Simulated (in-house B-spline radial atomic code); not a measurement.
**Ra6+: [He] 2s1 2p6 3s2 3p6 3d10 4s2 4p6 4d10 4f14 5s2 5p6 5d10 6s2 6p3 (with a hole in an inner shell)**

Computed with a radial B-spline atomic code at the basis-set limit: Dirac-Hartree-Fock, average of configuration, Fermi nucleus of rms radius 5.7211 fm.

Z_r = [3n² - l(l+1)]/(2<r>); Z_e = n√(-2ε); the last column is Slater's effective charge. Values are occupation-weighted means over j. An effective charge above Z reflects the relativistic contraction of the inner shells.

```csv
shell,electrons,ε (eV),<r> (bohr),Z_r,Z_e,Slater
1s,2,-105120,0.01456,102.99,87.90,87.70
2s,1,-19737,0.0604,99.34,76.18,84.20
2p,6,-16909,0.05546,90.15,70.51,84.20
3s,2,-5055.2,0.1559,86.60,57.83,77.60
3p,6,-4250.5,0.1582,79.01,53.03,77.60
3d,10,-3393.4,0.1446,72.62,47.38,67.85
4s,2,-1348.2,0.3401,70.56,39.82,61.25
4p,6,-1074.2,0.3612,63.68,35.54,61.25
4d,10,-746.32,0.3764,55.79,29.63,49.85
4f,14,-400.09,0.3774,47.70,21.69,38.45
5s,2,-352.13,0.7244,51.77,25.44,31.35
5p,6,-264.76,0.8057,45.30,22.06,31.35
5d,10,-155.54,0.9512,36.27,16.91,17.85
6s,2,-105.34,1.557,34.68,16.70,12.30
6p,3,-82.104,1.792,29.58,14.74,12.30
```

The least bound orbital is 6p3/2 at -79.3 eV, and it is also the most diffuse (<r> = 1.841 bohr). The part-filled 2s shell lies below the filled 6s shell in orbital energy.

Spin-orbit splittings of the orbital energies (j = l + 1/2 above j = l - 1/2 when positive): 2p 3110 eV, 3p 723.7 eV, 3d 151.8 eV, 4p 188 eV, 4d 35.95 eV, 4f 9.125 eV, 5p 42.21 eV, 5d 6.449 eV, 6p 8.423 eV.

For the 1s electron the small component carries 11.5 % of the norm, the zero-frequency Breit interaction raises the level by 425.8 eV, self-energy by 293.1 eV, and vacuum polarisation lowers it by 68.56 eV.

Run time: the calculation behind this took 1.6 s on one thread (processor not recorded).
